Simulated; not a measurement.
The darmstadtium ion Ds+, configuration [Rn] 5f14 6d9 (not the ground configuration). Method: non-relativistic Kohn-Sham, PBE, spin-polarised, spherical densities, point nucleus; open shells are filled with parallel spins first (spin-orbit coupling, left out, can overturn this in heavy ions); relativity is left out, which matters for an element this heavy; computed with a radial shooting solver on a logarithmic mesh with Libxc functionals.

X-ray form factor f0, the Fourier transform of the density (f0(0) = 109):

sin(theta)/lambda (1/angstrom),f0 (electrons)
0.05,107.766
0.1,104.376
0.15,99.569
0.2,94.130
0.25,88.640
0.3,83.426
0.4,74.263
0.5,66.695
0.6,60.313
0.8,49.977
1,42.224
1.25,35.440
1.5,30.556
2,22.711

The calculation behind this took 0.28 s on one thread (processor not recorded).
